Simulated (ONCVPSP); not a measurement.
## Transferability test, ONCV potential for S (Z = 16)

* Element: sulfur (S)
* Generator: ONCVPSP 4.0.1
* Type: optimised norm-conserving Vanderbilt (ONCV)
* Functional: PBE
* Relativity: non-relativistic
* Frozen core: [Ne]
* Valence charge: 6
* Reference configuration: 3s2 3p4
* Partial waves: 3s: rc 1.15 bohr, ncon 5, nbas 8, qcut 5.9 1/bohr, 3 projectors, debl 1.3 Ha; 3p: rc 1.55 bohr, ncon 4, nbas 8, qcut 4.2 1/bohr, 2 projectors, debl 2.8 Ha
* Local potential: polynomial inside 1.05 bohr (lpopt 5, dvloc0 0 Ha)
* Core correction: Teter function, fcfact 4, rcfact 1.05

Energies are relative to the spin-unpolarised reference configuration 3s2 3p4; without spin polarisation the order of configurations can differ from experiment.

```
valence configuration  charge  ΔE all-electron (eV)  error AE − PS (meV)
              3s2 3p3      +1                11.782                 +0.6
              3s2 3p2      +2                34.078                 +7.5
              3s2 3p1      +3                68.128                  +37
              3s1 3p4      +1                22.524                 -1.3
```

Levels in the configuration 3s2 3p1:

```csv
level,all-electron (eV),pseudo (eV)
3s,-52.083,-52.047
3p,-40.278,-40.228
```

Note: ghosts flagged at negative energy: s at -214.4 eV; GHOST(+) flagged for s at 240.1 eV. A true bound ghost makes a file unfit for plane-wave use.

The ONCVPSP run behind this took 3.6 s of wall time on one thread (processor not recorded).
